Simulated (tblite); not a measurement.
Parent: `[CH3:1][SiH2:2]/[CH:3]=[C:4](/[Cl:5])[CH:6]=[O:7]` with C1–Si2–C3–C4 -75°, C3–C4–C6–O7 2°, C4H7ClOSi.

The geometries are computed with GFN2-xTB (gas phase). One conformer each, not checked by frequencies here.

| coordinate of the parent | value |
| --- | --- |
| C1–Si2 | 1.899 Å |
| Si2–C3 | 1.902 Å |
| C3=C4 | 1.332 Å |
| C4–Cl5 | 1.741 Å |
| C4–C6 | 1.456 Å |
| C6=O7 | 1.207 Å |
| C1–Si2–C3 | 110.7° |
| Si2–C3–C4 | 122.2° |
| C3–C4–Cl5 | 123.8° |
| C3–C4–C6 | 120.7° |
| Cl5–C4–C6 | 115.5° |
| C4–C6–O7 | 122.3° |

Task: How does the shared frame change in `[CH3:1][CH2:2][C:3](=[O:4])/[C:5]([Cl:6])=[CH:7]/[SiH2:8][CH3:9]` with C1–C2–C3–O4 1°, C2–C3–C5–Cl6 -4°, C5–C7–Si8–C9 179°, C6H11ClOSi? Atoms pair as C1 = C9, Si2 = Si8, C3 = C7, C4 = C5, Cl5 = Cl6, C6 = C3, O7 = O4 (parent first).

Result: 
| parent | relative | value in the relative | change |
| --- | --- | --- | --- |
| C1–Si2 | C9–Si8 | 1.895 Å | -0.004 |
| Si2–C3 | Si8–C7 | 1.888 Å | -0.014 |
| C3=C4 | C7=C5 | 1.332 Å | 0.000 |
| C4–Cl5 | C5–Cl6 | 1.729 Å | -0.012 |
| C4–C6 | C5–C3 | 1.490 Å | +0.034 |
| C6=O7 | C3=O4 | 1.209 Å | +0.002 |
| C1–Si2–C3 | C9–Si8–C7 | 107.0° | -3.7 |
| Si2–C3–C4 | Si8–C7–C5 | 124.1° | +1.9 |
| C3–C4–Cl5 | C7–C5–Cl6 | 119.5° | -4.3 |
| C3–C4–C6 | C7–C5–C3 | 122.7° | +2.0 |
| Cl5–C4–C6 | Cl6–C5–C3 | 117.7° | +2.2 |
| C4–C6–O7 | C5–C3–O4 | 119.8° | -2.5 |

Of the parent's bonds, C4–C6 changes most (+0.034 Å). Bonds of the relative outside the shared frame: C1–C2 1.522, C2–C3 1.507 Å.

Task: How does the shared frame change in `[CH:1]#[C:2][C:3](=[O:4])/[C:5]([Cl:6])=[CH:7]/[SiH2:8][CH3:9]` with C2–C3–C5–Cl6 -3°, C5–C7–Si8–C9 -73°, C6H7ClOSi? Atoms pair as C1 = C9, Si2 = Si8, C3 = C7, C4 = C5, Cl5 = Cl6, C6 = C3, O7 = O4 (parent first).

Result: 
| parent | relative | value in the relative | change |
| --- | --- | --- | --- |
| C1–Si2 | C9–Si8 | 1.898 Å | -0.001 |
| Si2–C3 | Si8–C7 | 1.890 Å | -0.012 |
| C3=C4 | C7=C5 | 1.333 Å | +0.001 |
| C4–Cl5 | C5–Cl6 | 1.730 Å | -0.011 |
| C4–C6 | C5–C3 | 1.487 Å | +0.031 |
| C6=O7 | C3=O4 | 1.211 Å | +0.004 |
| C1–Si2–C3 | C9–Si8–C7 | 108.0° | -2.7 |
| Si2–C3–C4 | Si8–C7–C5 | 125.2° | +3.0 |
| C3–C4–Cl5 | C7–C5–Cl6 | 121.4° | -2.4 |
| C3–C4–C6 | C7–C5–C3 | 122.4° | +1.7 |
| Cl5–C4–C6 | Cl6–C5–C3 | 116.2° | +0.7 |
| C4–C6–O7 | C5–C3–O4 | 122.1° | -0.2 |

Of the parent's bonds, C4–C6 changes most (+0.031 Å). Bonds of the relative outside the shared frame: C1≡C2 1.201, C2–C3 1.437 Å. Point group C1 → C1.

Task: How does the shared frame change in `[CH3:1][SiH2:2]/[CH:3]=[C:4](/[Cl:5])[C:6]([CH3:7])=[O:8]` with C1–Si2–C3–C4 -76°, C3–C4–C6–C7 -177°, C5H9ClOSi? Atoms pair as C1 = C1, Si2 = Si2, C3 = C3, C4 = C4, Cl5 = Cl5, C6 = C6, O7 = O8 (parent first).

Result: 
```tsv
parent	relative	value in the relative	change
C1–Si2	C1–Si2	1.899 Å	0.000
Si2–C3	Si2–C3	1.899 Å	-0.003
C3=C4	C3=C4	1.329 Å	-0.003
C4–Cl5	C4–Cl5	1.743 Å	+0.002
C4–C6	C4–C6	1.470 Å	+0.014
C6=O7	C6=O8	1.215 Å	+0.008
C1–Si2–C3	C1–Si2–C3	110.8°	+0.1
Si2–C3–C4	Si2–C3–C4	122.0°	-0.2
C3–C4–Cl5	C3–C4–Cl5	122.6°	-1.2
C3–C4–C6	C3–C4–C6	119.9°	-0.8
Cl5–C4–C6	Cl5–C4–C6	117.4°	+1.9
C4–C6–O7	C4–C6–O8	118.8°	-3.5
```

Of the parent's bonds, C4–C6 changes most (+0.014 Å). Bonds of the relative outside the shared frame: C6–C7 1.497 Å. Point group C1 → C1.

Task: How does the shared frame change in `[CH3:1][SiH2:2]/[CH:3]=[C:4](/[Cl:5])[C:6](=[O:7])[CH:8]([CH3:9])[CH3:10]` with C1–Si2–C3–C4 -75°, C3–C4–C6–O7 1°, C4–C6–C8–C9 -83°, C7H13ClOSi? Atoms pair as C1 = C1, Si2 = Si2, C3 = C3, C4 = C4, Cl5 = Cl5, C6 = C6, O7 = O7 (parent first).

Result: 
```csv
parent,relative,value in the relative,change
C1–Si2,C1–Si2,1.900 Å,+0.001
Si2–C3,Si2–C3,1.898 Å,-0.004
C3=C4,C3=C4,1.329 Å,-0.003
C4–Cl5,C4–Cl5,1.743 Å,+0.002
C4–C6,C4–C6,1.470 Å,+0.014
C6=O7,C6=O7,1.216 Å,+0.009
C1–Si2–C3,C1–Si2–C3,111.4°,+0.7
Si2–C3–C4,Si2–C3–C4,121.8°,-0.4
C3–C4–Cl5,C3–C4–Cl5,122.2°,-1.6
C3–C4–C6,C3–C4–C6,119.4°,-1.3
Cl5–C4–C6,Cl5–C4–C6,118.4°,+2.9
C4–C6–O7,C4–C6–O7,118.1°,-4.2
```

Of the parent's bonds, C4–C6 changes most (+0.014 Å). Bonds of the relative outside the shared frame: C6–C8 1.510, C8–C9 1.535, C8–C10 1.525 Å. Point group C1 → C1.

Task: How does the shared frame change in `[CH3:1][SiH2:2]/[CH:3]=[C:4](/[Cl:5])[C:6](=[O:7])[CH2:8][SiH3:9]` with C1–Si2–C3–C4 -78°, C3–C4–C6–O7 6°, C4–C6–C8–Si9 -71°, C5H11ClOSi2? Atoms pair as C1 = C1, Si2 = Si2, C3 = C3, C4 = C4, Cl5 = Cl5, C6 = C6, O7 = O7 (parent first).

Result: 
```json
{"parent": "C1–Si2", "relative": "C1–Si2", "value in the relative": "1.900 Å", "change": "+0.001"}
{"parent": "Si2–C3", "relative": "Si2–C3", "value in the relative": "1.899 Å", "change": "-0.003"}
{"parent": "C3=C4", "relative": "C3=C4", "value in the relative": "1.326 Å", "change": "-0.006"}
{"parent": "C4–Cl5", "relative": "C4–Cl5", "value in the relative": "1.742 Å", "change": "+0.001"}
{"parent": "C4–C6", "relative": "C4–C6", "value in the relative": "1.472 Å", "change": "+0.016"}
{"parent": "C6=O7", "relative": "C6=O7", "value in the relative": "1.221 Å", "change": "+0.014"}
{"parent": "C1–Si2–C3", "relative": "C1–Si2–C3", "value in the relative": "111.4°", "change": "+0.7"}
{"parent": "Si2–C3–C4", "relative": "Si2–C3–C4", "value in the relative": "121.3°", "change": "-0.9"}
{"parent": "C3–C4–Cl5", "relative": "C3–C4–Cl5", "value in the relative": "123.2°", "change": "-0.6"}
{"parent": "C3–C4–C6", "relative": "C3–C4–C6", "value in the relative": "119.9°", "change": "-0.8"}
{"parent": "Cl5–C4–C6", "relative": "Cl5–C4–C6", "value in the relative": "116.8°", "change": "+1.3"}
{"parent": "C4–C6–O7", "relative": "C4–C6–O7", "value in the relative": "118.0°", "change": "-4.3"}
```

Of the parent's bonds, C4–C6 changes most (+0.016 Å). Bonds of the relative outside the shared frame: C6–C8 1.474, C8–Si9 1.930 Å. Point group C1 → C1.

Timing: 6 timed runs behind this (GFN2-xTB geometry optimisation; inputs of 14 to 23 atoms) took 0.64 to 3.2 s of wall time each (median 1.4 s), on one thread of Arm Neoverse N1 or Arm Neoverse V2. The hosts were shared with other jobs, which can slow a run.
